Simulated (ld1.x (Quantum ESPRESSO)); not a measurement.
# Scattering properties, TM potential for Sb

Sb, norm-conserving Troullier–Martins (Kleinman–Bylander form), made with ld1.x (Quantum ESPRESSO) 7.5 (PBE, scalar-relativistic). Core [Kr] 4d10, reference 5s2 5p3. Waves: 5p (bound): rc 1.95 bohr; 5s (bound): rc 1.55 bohr. Local part: the s channel. Core correction: Bessel-smoothed model core inside 1.20 bohr.

The phase is arctan(r·u′/u) with u = r·R(r), unwrapped; energies in Ry, scanned from -3 to 5 Ry. A pole is an energy at which the radial function vanishes at the test radius. The pseudo phase is shifted by a multiple of π to meet the all-electron one at the reference energy, and phase errors are pseudo minus all-electron; the curves can meet again beyond the range given. Levels narrower than the energy grid can be missing from the lists of poles.

Task: For each channel, where are the poles, and over which energies does the pseudopotential scatter like the atom?

Result:

```tsv
channel	radius (bohr)	reference energy (Ry)	poles, all-electron	poles, pseudo	unbroken range about the reference energy with phases within 0.05 rad	phase error 1 Ry above the reference energy (rad)
s	2.14	-0.94	2.07	1.64	below 2.1	-0.009
p	2.14	-0.35	3.82	3.60	the whole range	-0.008
```

Phases in the s channel:

| E (Ry) | all-electron | pseudo |
| --- | --- | --- |
| -3.00 | 1.137 | 1.131 |
| -2.76 | 1.093 | 1.086 |
| -2.52 | 1.036 | 1.029 |
| -2.28 | 0.960 | 0.952 |
| -2.04 | 0.853 | 0.846 |
| -1.80 | 0.699 | 0.692 |
| -1.56 | 0.469 | 0.463 |
| -1.32 | 0.138 | 0.135 |
| -1.08 | -0.264 | -0.265 |
| -0.84 | -0.632 | -0.632 |
| -0.60 | -0.900 | -0.902 |
| -0.36 | -1.080 | -1.085 |
| -0.12 | -1.203 | -1.210 |
| 0.12 | -1.290 | -1.300 |
| 0.36 | -1.355 | -1.368 |
| 0.60 | -1.405 | -1.421 |
| 0.84 | -1.445 | -1.464 |
| 1.08 | -1.478 | -1.500 |
| 1.32 | -1.505 | -1.532 |
| 1.56 | -1.529 | -1.561 |
| 1.80 | -1.550 | -1.589 |
| 2.04 | -1.568 | -1.617 |
| 2.28 | -1.585 | -1.646 |
| 2.52 | -1.601 | -1.679 |
| 2.76 | -1.616 | -1.717 |
| 3.00 | -1.631 | -1.768 |
| 3.24 | -1.644 | -1.843 |
| 3.48 | -1.658 | -1.973 |
| 3.72 | -1.672 | -2.270 |
| 3.96 | -1.686 | -3.115 |
| 4.20 | -1.700 | -4.020 |
| 4.44 | -1.715 | -4.344 |
| 4.68 | -1.731 | -4.481 |
| 4.92 | -1.749 | -4.556 |

Cost: the calculation behind this needed 1.4 s (wall time) on one thread (processor not recorded).
